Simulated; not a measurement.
input.yaml

```yaml
crystal:
  periodic: [false, false, false]
  atoms:
    - { symbol: B, position_ang: [0.0, 0.0, 0.0] }
    - { symbol: H, position_ang: [0.0, 0.0, 1.54] }
    - { symbol: Cl, position_ang: [1.6108, 0.0, -0.93] }
    - { symbol: Cl, position_ang: [-1.6108, 0.0, -0.93] }
    - { symbol: "N", position_ang: [0.0773, -1.7539, 0.5833] }
    - { symbol: H, position_ang: [-0.441, -2.5119, 0.0539] }
    - { symbol: H, position_ang: [0.64, -2.0009, 1.4471] }
    - { symbol: H, position_ang: [0.0395, -0.8969, 1.5631] }
basis:
  gaussian: { orbitals: def2-SVP }
hamiltonian:
  xc: pbe0
  dispersion: d4
relax:
  f_tol: 0.15
  max_steps: 25
  restrain:
    - { distance: [0, 4], at: 2.75, k: 30.0 }
    - { distance: [7, 1], at: 1.86, k: 30.0 }
    - { distance: [0, 1], at: 1.19, k: 30.0 }
    - { distance: [7, 4], at: 1.06, k: 30.0 }
output:
  orbitals: {}
```

Command:

```bash
$ dft run input.yaml --threads 2 --pin off --max-ram 3072MiB --backend cpu --events-out ev --progress --plain --runs-dir out
```

Hardware: 2 threads of Intel(R) Xeon(R) Platinum 8488C (Sapphire Rapids) (shared host).

Task: Roughly how long does this run take, and how much memory?

Result: 14 s, with a peak of 0.18 GiB, for 10 ionic steps.
